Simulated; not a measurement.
Reactions of CH₆BFGe, SMILES `[BH2][GeH]([CH3])[F]`.

Isolated molecules relaxed with PBE0-D4/def2-TZVP; ΔE leaves out vibrations. CCSD(T)/CBS adds triple-zeta CCSD(T) − MP2 to the extrapolated MP2 energy (def2 sets, frozen cores). This one scheme is used for every species. Functionals use def2-TZVPP. For Ge outer-core shells are correlated without core-valence functions, which leaves a few kJ/mol of doubt a bond. Scalar relativity is left out up to krypton. Each species was taken in one conformer, which may not be the lowest. Close contacts that the SMILES don't draw, and that count in the energies: Cl···B 2.13 Å in `BC(Cl)CC`.

```csv
reaction,r2SCAN-D4 (eV),PBE-D4 (eV),ωB97M-V (eV),CCSD(T)/CBS(def2) (eV)
`[BH2][GeH]([CH3])[F]` + `C[SiH2]N[SiH3]` → `BN([SiH3])[SiH2]C` + `[CH3][GeH2][F]`,-1.48,-1.46,-1.52,-1.46
`[BH2][GeH]([CH3])[F]` + `CC=N` → `CC(C)=N` + `[BH2][GeH2][F]`,0.13,0.13,0.13,0.17
`[BH2][GeH]([CH3])[F]` + `[NH2][AlH2]` → `B[NH][AlH2]` + `[CH3][GeH2][F]`,-1.47,-1.44,-1.51,-1.44
`[BH2][GeH]([CH3])[F]` + HCl → `BCl` + `[CH3][GeH2][F]`,-1.17,-1.13,-1.18,-1.11
`[BH2][GeH]([CH3])[F]` + `CC(C)(C)N` → `[CH3][GeH]([F])[NH]C(C)(C)C` + BH₃,-0.31,-0.24,-0.38,-0.39
`[BH2][GeH]([CH3])[F]` + `O[Si](O)(O)O` → `CO[Si](O)(O)O` + `[BH2][GeH2][F]`,1.04,1.02,1.04,1.09
`[BH2][GeH]([CH3])[F]` + `CC(O)[SiH3]` → `BOC(C)[SiH3]` + `[CH3][GeH2][F]`,-1.74,-1.69,-1.75,-1.69
`[BH2][GeH]([CH3])[F]` + `CN[SiH3]` → `BN(C)[SiH3]` + `[CH3][GeH2][F]`,-1.69,-1.67,-1.71,-1.67
`[BH2][GeH]([CH3])[F]` + `CCCCl` → `BC(Cl)CC` + `[CH3][GeH2][F]`,-0.36,-0.37,-0.33,-0.26
```

Largest T1 diagnostic: 0.013, for `BOC(C)[SiH3]`.

Wall-clock times of runs on species here (2 to 22 atoms): PBE-D4/def2-TZVPP single point (22 runs), 0.25 to 7 s each on 2 to 6 threads, plus one NVIDIA H100 GPU for 2 of the runs; PBE0-D4/def2-TZVP vibrational analysis (18 runs), 1.5 s to 5.1 min each on 2 to 4 threads, plus one NVIDIA H100 GPU for one of the runs. They ran on various AMD EPYC, Arm Neoverse and Intel Xeon processors (where recorded). Some hosts and some GPUs were shared with other jobs. The program was a development build.
